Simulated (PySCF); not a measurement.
Identify the unknown among the candidates.

All candidates are C7H12O.

| technique | computed result |
| --- | --- |
| Rotational structure | rotational constants A, B, C: 5.570, 0.759, 0.706 GHz [GFN2-xTB] |
| NMR, other nuclei | isotropic shieldings of nuclei other than C and H, by class: 217 (1 O) ppm [GIAO PBE0/pcSseg-1] |
| Dipole | 2.01 D [PBE0/pcSseg-1] |
| 1H NMR | chemical shifts (computed TMS as zero) by class: 6.25 (1 H), 5.99 (1 H), 5.29 (1 H), 5.15 (1 H), 4.51 (1 H), 3.89 (2 H), 3.01 (2 H), 1.37 (3 H) ppm [GIAO PBE0/pcSseg-1] |
| 13C NMR | chemical shifts (computed TMS as zero) by class: 152.0 (1 C), 148.0 (1 C), 119.5 (1 C), 111.6 (1 C), 70.2 (1 C), 35.4 (1 C), 17.7 (1 C) ppm [GIAO PBE0/pcSseg-1] |

Gas-phase values; electronic properties from PySCF, density fitting. Levels stand in brackets. One conformer (not necessarily the lowest) at the GFN2-xTB geometry, without solvent, vibrations or thermal averaging. NMR values are class means; diastereotopic atoms form classes of their own.

Task: Which candidate is it?
A. `C[C@@H]1CCCC(=O)C1`
B. `C=CC/C=C\OCC`
C. `CC#CC[C@@H](O)CC`
D. `C=C/C=C/[C@@H](C)CO`

Result: B. It is `C=CC/C=C\OCC`. Numbering: `[CH2:1]=[CH:2][CH2:3]/[CH:4]=[CH:5]\[O:6][CH2:7][CH3:8]`. Its formula, C7H12O, gives 2 degrees of unsaturation: 0 rings and 2 π bonds in the structure found. 7 carbons fall into 7 classes; from least to most shielded: vinylic carbon bearing oxygen [C5] (152.0 ppm), alkene CH carbon [C2] (148.0 ppm), terminal =CH2 carbon [C1] (119.5 ppm), alkene CH carbon [C4] (111.6 ppm), sp3 carbon bound to oxygen [C7] (70.2 ppm), allylic carbon [C3] (35.4 ppm), methyl carbon [C8] (17.7 ppm). Hydrogen classes from least to most shielded: 1 H on a vinylic carbon bearing oxygen, C5 (6.25 ppm), 1 H on an alkene CH carbon, C2 (5.99 ppm), 1 H on a terminal =CH2 carbon, C1 (5.29 ppm), 1 H on a terminal =CH2 carbon, C1 (5.15 ppm), 1 H on an alkene CH carbon, C4 (4.51 ppm), 2 H on an sp3 carbon bound to oxygen, C7 (3.89 ppm), 2 H on an allylic carbon, C3 (3.01 ppm, a mean of values up to 1.4 ppm apart in this geometry), 3 H on a methyl carbon, C8 (1.37 ppm, a mean of values up to 0.6 ppm apart in this geometry). The other shieldings belong to: 217 ppm, ether oxygen [O6]. The optimised geometry has point group C1 and is an asymmetric top.

The others, at the same levels:
- `C[C@@H]1CCCC(=O)C1` fails: its computed 13C shifts are 213.7 (1 C), 53.6 (1 C), 44.6 (1 C), 39.6 (1 C), 38.1 (1 C), 30.9 (1 C), 25.6 (1 C) ppm, 1H shifts are 2.27 (1 H), 2.23 (1 H), 2.17 (1 H), 2.11 (1 H), 1.89 (1 H), 1.79 (1 H), 1.63 (1 H), 1.60 (1 H), 1.17 (1 H), 1.10 (3 H) ppm and rotational constant A is 3.128 GHz (against 5.570 GHz).
- `CC#CC[C@@H](O)CC` fails: its computed 13C shifts are 86.9 (1 C), 82.8 (1 C), 74.3 (1 C), 34.1 (1 C), 31.2 (1 C), 13.0 (1 C), 4.6 (1 C) ppm, 1H shifts are 3.35 (1 H), 2.78 (1 H), 2.20 (1 H), 2.01 (3 H), 1.73 (1 H), 1.21 (1 H), 1.17 (3 H), 0.85 (1 H) ppm and rotational constant A is 3.293 GHz (against 5.570 GHz).
- `C=C/C=C/[C@@H](C)CO` fails: its computed 13C shifts are 146.7 (1 C), 144.8 (1 C), 143.1 (1 C), 124.6 (1 C), 71.5 (1 C), 47.5 (1 C), 18.6 (1 C) ppm, 1H shifts are 6.59 (1 H), 6.52 (1 H), 5.54 (1 H), 5.54 (1 H), 5.42 (1 H), 3.73 (1 H), 3.35 (1 H), 2.22 (1 H), 1.01 (3 H), 0.88 (1 H) ppm and rotational constant A is 3.347 GHz (against 5.570 GHz).

Each candidate is one conformer, not necessarily the lowest. Dipoles, sizes and rotational constants follow the conformer. The torsions of the flexible species, by atom-mapped SMILES:
- `[CH2:1]=[CH:2][CH2:3]/[CH:4]=[CH:5]\[O:6][CH2:7][CH3:8]`: C1–C2–C3–C4 116°, C2–C3–C4–C5 111°, C4–C5–O6–C7 -176°, C5–O6–C7–C8 -173°
- `[CH3:1][C:2]#[C:3][CH2:4][C@@H:5]([OH:6])[CH2:7][CH3:8]`: C3–C4–C5–O6 -63°, C4–C5–C7–C8 175°, H–O6–C5–C4 58°
- `[CH2:1]=[CH:2]/[CH:3]=[CH:4]/[C@@H:5]([CH3:6])[CH2:7][OH:8]`: C1–C2–C3–C4 178°, C3–C4–C5–C6 129°, C4–C5–C7–O8 64°, H–O8–C7–C5 -53°

The conformers of `C[C@@H]1CCCC(=O)C1` aren't listed.

Run times: 5 timed runs behind this (inputs of 20 atoms) took 25 to 88 s of wall time each (median 51 s), on one thread of various Arm Neoverse and Intel Xeon processors (where recorded). Some hosts were shared with other jobs, which can slow a run.
